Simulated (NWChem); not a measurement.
|  | SMILES | formula | geometry optimised at |
|---|---|---|---|
| A | [F][Mo](=[S])(=[S])[SH] | MoHS3F | PBE0/def2-SVP |
| B | CN(C)[SiH] | C2H7NSi, singlet | PBE0/def2-SVP |
| C | C=C(I)I | C2H2I2 | PBE0/def2-SVP |
| D | [OH][Al]([Cl])[Cl] | AlHOCl2 | PBE-D3(BJ)/def2-SVP |

**Question.** Rank by dipole moment, lowest first, as NWChem gives it at PBE0/def2-SVP; def2 core potentials past Kr. Flexible species stand in one conformer each, which need not be the lowest.

**Answer.** C (1.02 D), A (1.60 D), D (1.90 D), B (2.37 D)
